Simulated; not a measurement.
Reactions of C$_{2}$H$_{9}$BN$_{2}$ (`CCNBN`).

Calculated with an electronic-structure code (gas phase, PBE0-D4/def2-TZVP geometries, no zero-point term in ΔE). CBS: MP2 limit from def2 TZ/QZ plus the TZ coupled-cluster correction, frozen cores. This one scheme is used for every species. Functionals use def2-TZVPP. B3LYP here is the variant with VWN-RPA as its local correlation; programs differ in this. Elements past krypton have def2 core potentials. For As, Ge, Sb, Se outer-core shells are correlated without core-valence functions, which leaves a few kJ/mol of doubt a bond. Scalar relativity is left out up to krypton. One conformer a species, not always the lowest. Close contacts that the SMILES don't draw, and that count in the energies: S···Al 2.56 Å in `[CH3][AlH][O]CS`.

```csv
reaction,B3LYP-D4 (kJ/mol)
`CCNBN` + `[GeH3][SbH2]` → `N[BH][SbH2]` + `CC[NH][GeH3]`,149
`CCNBN` + `[SiH3][SiH2][SeH]` → `NB[SiH2][SeH]` + `CCN[SiH3]`,69
`CCNBN` + `CBO` → `CBOCC` + `NBN`,6
`CCNBN` + `CC#[C][GeH3]` → `BNCC` + `CC#[C][GeH2][NH2]`,84
`CCNBN` + `[CH3][AlH][O]CS` → `[CH3][AlH][O]BN` + `CCNCS`,-28
`CCNBN` + `BC` → `CBBN` + `CCN`,121
`CCNBN` + `[NH2][Al]1[CH2][O]1` → `N[BH][Al]1[CH2][O]1` + `CCNN`,348
`CCNBN` + `[BH2][GeH2][SiH3]` → `C[BH][GeH2][SiH3]` + `CNBN`,-48
`CCNBN` + `N[AsH2]` → `CC[AsH]N` + `NBN`,-44
`CCNBN` + HCl → `NBCl` + `CCN`,8
```

(1) Give the CCSD(T)/CBS values in the same order. (An estimate is asked.)

Largest T1 diagnostic: 0.017, for `N[BH][Al]1[CH2][O]1`.

## Answers

(1) Computed: 137, 67, 9, 78, -30, 120, 354, -44, -50, 6 kJ/mol.

Wall times of runs on species here (2 to 14 atoms): PBE0-D4/def2-TZVPP single point (29 runs), 0.2 to 10 s each on 2 to 4 threads; PBE0-D4/def2-TZVP vibrational analysis (21 runs), 1.5 s to 5 min each on 2 to 4 threads, plus one NVIDIA H100 GPU for one of the runs. They ran on various AMD EPYC, Arm Neoverse and Intel Xeon processors (where recorded). Some hosts and some GPUs were shared, so the times are rough. The program was a development build.
